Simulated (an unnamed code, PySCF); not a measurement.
Mean bond length (Å) of eight silicon and germanium compounds: PBE-D3(BJ) beside TPSSh-D3(BJ), computed with the unnamed code and PySCF for isolated molecules in the bases named; differences from unrounded values. The eight are the first of their class met in an unordered collection, after screening for sound electronic states; none was chosen by its value. Each level has its own optimised geometry.

| molecule | basis | TPSSh-D3(BJ) | PBE-D3(BJ) | difference |
|---|---|---|---|---|
| C2H6GeN2, SMILES [Ge@@H]1([NH2])[CH2]N=[CH]1 | def2-SVP | 1.409 | [?] | [?] |
| C4H7ClSi, SMILES [SiH2](Cl)C(=C=C)C | def2-SVP | 1.380 | [?] | [?] |
| Si(F)3(vinyl) (C₂H₃F₃Si), SMILES C=C[Si](F)(F)F | def2-SVP | 1.412 | 1.420 | 0.008 |
| C4H5ClSi, SMILES C#C/C=C\[SiH2]Cl | def2-SVP | 1.419 | 1.427 | 0.008 |
| C₂H₉FSi₂, SMILES C([SiH3])[Si@@H](C)F | def2-SVP | 1.442 | 1.452 | 0.009 |
| C2H8FNSi, SMILES C[C@@H](N)[SiH2]F | def2-SVP | 1.331 | [?] | [?] |
| SiHFBr₂, SMILES F[SiH](Br)Br | def2-SVP | 1.874 | 1.886 | 0.013 |
| CH8O2Si3, SMILES [SiH2]([SiH2]OC=O)[SiH3] | def2-SVP | 1.578 | 1.590 | 0.012 |

Problem. Complete the blanks. (Estimate from the structure and the level; the computed values follow.)

Solution. 
- C2H8FNSi, SMILES C[C@@H](N)[SiH2]F, PBE-D3(BJ): 1.338
- C2H8FNSi, SMILES C[C@@H](N)[SiH2]F, difference: 0.008
- C4H7ClSi, SMILES [SiH2](Cl)C(=C=C)C, PBE-D3(BJ): 1.389
- C4H7ClSi, SMILES [SiH2](Cl)C(=C=C)C, difference: 0.008
- C2H6GeN2, SMILES [Ge@@H]1([NH2])[CH2]N=[CH]1, PBE-D3(BJ): 1.418
- C2H6GeN2, SMILES [Ge@@H]1([NH2])[CH2]N=[CH]1, difference: 0.009

PBE-D3(BJ) lies below TPSSh-D3(BJ) in 0 and above it in 8 of the eight; the mean signed difference is 0.009 and the largest 0.013 Å.
